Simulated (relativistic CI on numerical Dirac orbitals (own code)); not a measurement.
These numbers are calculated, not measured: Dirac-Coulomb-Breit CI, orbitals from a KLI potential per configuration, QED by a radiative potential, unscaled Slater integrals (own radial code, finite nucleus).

CI space (outside the closed core [Kr] 4d10 4f14): 5s2 5p6 5d10 5f, 5s2 5p6 5d10 6s, 5s2 5p6 5d10 6p, 5s2 5p6 5d10 5g, 5s2 5p6 5d9 5f2, 5s2 5p6 5d10 6d, 5s2 5p6 5d9 5f 6s, 5s2 5p6 5d9 5f 5g, 5s2 5p5 5d10 5f2, 5s2 5p6 5d10 7s, 5s2 5p6 5d10 6f, 5s2 5p6 5d9 5f 6p, 5s2 5p6 5d10 7p, 5s2 5p5 5d10 5f 5g, 5s2 5p6 5d10 6g, 5s2 5p6 5d10 7d, 5s 5p6 5d10 5f2, 5s2 5p6 5d10 8s, 5s2 5p5 5d10 5f 6s, 5s2 5p6 5d10 8p. Double excitations out of closed p, d and f shells are left out; levels of such configurations are missing from the list, as are those of other unlisted configurations, and high levels can miss mixing partners.

At this charge transitions that keep the count of f electrons are usually good to a few per cent. Terms inside the open d or f shell come out 10 to 20 % too wide with unscaled integrals. Levels that differ in their count of f electrons can be misplaced by several ten thousand cm⁻¹, since the correlation energy of f electrons is missing or only estimated; rates across such gaps can be off by orders of magnitude.

Outline of the computed level scheme of Hs XXX. Lowest level of each configuration: 5s2 5p6 5d10 5f 2F°_5/2 at 0.000 eV; 5s2 5p6 5d10 6s 2S_1/2 at 12.809 eV; 5s2 5p6 5d10 6p 2P°_1/2 at 59.663 eV; 5s2 5p6 5d9 5f2 4F_3/2 at 179.162 eV; 5s2 5p6 5d10 5g 2G_9/2 at 191.553 eV; 5s2 5p6 5d9 5f 6s 4P°_1/2 at 191.997 eV.

Some strong electric-dipole decays among the lowest 45 levels: 5s2 5p6 5d10 6p 2P°_3/2 → 5s2 5p6 5d10 6s 2S_1/2 (2.2e+11 s⁻¹); 5s2 5p6 5d10 6p 2P°_1/2 → 5s2 5p6 5d10 6s 2S_1/2 (1.6e+10 s⁻¹); 5s2 5p6 5d10 5g 2G_9/2 → 5s2 5p6 5d10 5f 2F°_7/2 (1.1e+10 s⁻¹); 5s2 5p6 5d9 5f2 2H_9/2 → 5s2 5p6 5d10 5f 2F°_7/2 (8.5e+09 s⁻¹); 5s2 5p6 5d9 5f2 4P_3/2 → 5s2 5p6 5d10 5f 2F°_5/2 (5.9e+09 s⁻¹); 5s2 5p6 5d9 5f2 4D_5/2 → 5s2 5p6 5d10 5f 2F°_5/2 (5.2e+09 s⁻¹); 5s2 5p6 5d9 5f2 4F_5/2 → 5s2 5p6 5d10 5f 2F°_5/2 (5.1e+09 s⁻¹); 5s2 5p6 5d9 5f2 2G_9/2 → 5s2 5p6 5d10 5f 2F°_7/2 (2.5e+09 s⁻¹).

LS names give the leading component of a level, which can be under half, so a name can repeat, a term be missing and a line seem to break the LS rules.

The calculation behind this took 2.3 s of wall time on one thread of Intel Xeon 6975P-C (Granite Rapids). The host was shared, so the time is rough.
